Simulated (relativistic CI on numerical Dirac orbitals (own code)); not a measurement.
**Radial parameters of Lv XVI**

These numbers are calculated, not measured: Dirac-Coulomb-Breit CI, orbitals from a KLI potential per configuration, model QED, unscaled Slater integrals (own radial code, finite nucleus).

Slater integrals F^k, G^k are unscaled and averaged over j, outside the closed core [Xe] 4f14 5d10; ζ comes from projecting the Hamiltonian with its Breit term on Σ l·s of the shell.

- 5f14 6s2 6p6 6d: ζ(6d) = 26191 cm⁻¹; <r>(6d) = 1.167, <r^2>(6d) = 1.514 (bohr units).
- 5f14 6s2 6p6 6f: ζ(6f) = 3165.3 cm⁻¹; <r>(6f) = 1.453, <r^2>(6f) = 2.356 (bohr units).
- 5f14 6s2 6p5 6d2: ζ(6p) = 394310, F^2(6d,6d) = 92762, F^4(6d,6d) = 64500, F^2(6p,6d) = 94900, G^1(6p,6d) = 105540, G^3(6p,6d) = 68651, ζ(6d) = 26865 cm⁻¹; <r>(6p) = 0.9687, <r^2>(6p) = 1.048, <r>(6d) = 1.165, <r^2>(6d) = 1.507 (bohr units).

(1) Give the Racah parameters of the d shell in 5f14 6s2 6p5 6d2.

Averages of the first 10 configurations, taken without configuration mixing, which lowers the lowest level and can move excited configurations by several eV; other configurations of the list can lie among them:

```json
{"Configuration": "5f14 6s2 6p6 6d", "Parity": "even", "States": "10", "Average energy above the lowest level (eV)": "5.5"}
{"Configuration": "5f14 6s2 6p6 7s", "Parity": "even", "States": "2", "Average energy above the lowest level (eV)": "37.0"}
{"Configuration": "5f14 6s2 6p6 6f", "Parity": "odd", "States": "14", "Average energy above the lowest level (eV)": "80.3"}
{"Configuration": "5f14 6s2 6p5 6d2", "Parity": "odd", "States": "270", "Average energy above the lowest level (eV)": "98.5"}
{"Configuration": "5f14 6s2 6p6 7p", "Parity": "odd", "States": "6", "Average energy above the lowest level (eV)": "73.0"}
{"Configuration": "5f14 6s2 6p6 5g", "Parity": "even", "States": "18", "Average energy above the lowest level (eV)": "83.4"}
{"Configuration": "5f14 6s2 6p6 6g", "Parity": "even", "States": "18", "Average energy above the lowest level (eV)": "141.5"}
{"Configuration": "5f14 6s2 6p5 6d 6f", "Parity": "even", "States": "840", "Average energy above the lowest level (eV)": "173.0"}
{"Configuration": "5f14 6s2 6p6 7d", "Parity": "even", "States": "10", "Average energy above the lowest level (eV)": "110.8"}
{"Configuration": "5f14 6s 6p6 6d2", "Parity": "even", "States": "90", "Average energy above the lowest level (eV)": "199.0"}
```

Results:

(1) B = F²/49 − 5F⁴/441 = 1162 cm⁻¹ and C = 35F⁴/441 = 5119 cm⁻¹.

Timing: the run behind this took 2.9 s (wall time) on one thread of Arm Neoverse N1. The host was shared, so the time is rough.
